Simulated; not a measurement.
`[OH][Al]([F])[ZnH]` + CH₃OH → `C[O][Al]([OH])[F]` + `[ZnH2]` at 600 K and 1 bar (cleavage of the Al–Zn bond).

Computed with an electronic-structure code on PBE0-D4/def2-TZVP structures; ΔE is electronic, products minus reactants. CCSD(T)/CBS adds triple-zeta CCSD(T) − MP2 to the extrapolated MP2 energy (def2 sets, frozen cores). This one scheme is used for every species. Scalar relativity is left out up to krypton. One conformer a species, not always the lowest.

| species | CCSD(T)/CBS energy (Eh) | H − E (kJ/mol) | S (J/(mol·K)) |
| --- | --- | --- | --- |
| `[OH][Al]([F])[ZnH]` | -2196.69547 | 110.2 | 410.7 |
| CH₃OH | -115.61712 | 163.6 | 277.3 |
| `C[O][Al]([OH])[F]` | -532.79990 | 212.5 | 437.2 |
| `[ZnH2]` | -1779.54550 | 52.6 | 230.0 |

H − E and S are ideal-gas, rigid-rotor, harmonic terms from PBE0-D4/def2-TZVP, for one conformer and one mirror image of each species. 1 Eh = 2625.50 kJ/mol, R = 8.31446 J/(mol·K).

Question: By hand: ΔE, ΔH, ΔS and ΔG.

Answer: ΔE = (-532.79990) + (-1779.54550) − (-2196.69547) − (-115.61712) = -0.03281 Eh = -86.1 kJ/mol. Δ(H − E) = 212.5 + 52.6 − 110.2 − 163.6 = -8.7, so ΔH = -94.8 kJ/mol. ΔS = 437.2 + 230.0 − 410.7 − 277.3 = -20.8 J/(mol·K). ΔG = -94.8 − 600 × (-20.8)/1000 = -82.3 kJ/mol.

Question: By hand: the equilibrium constant, and the temperature at which ΔG would vanish if ΔH and ΔS stayed fixed.

Answer: log₁₀ K = −ΔG/(RT ln 10) = 7.2. ΔG = 0 at ΔH/ΔS = 4558 K, far beyond where these terms or the molecules hold.

ΔH outweighs TΔS. A doubt of 5 kJ/mol in ΔE shifts log₁₀ K by 0.4 here. Other conformers and mirror images would add mixing entropy, several J/(mol·K) or more a flexible species. These are equilibria of isolated gas molecules and say nothing of rates. Largest T1 diagnostic: 0.016 (customary marks: 0.02 for closed shells, 0.045 for open ones).

Wall-clock times of runs on species here (3 to 9 atoms): PBE0-D4/def2-TZVP relaxation (4 runs), 3.4 to 62 s each; PBE0-D4/def2-TZVP vibrational analysis (4 runs), 9 s to 4 min each. They ran on 2 threads of Arm Neoverse V1 (where recorded). Some hosts were shared, so the times are rough. The program was a development build.
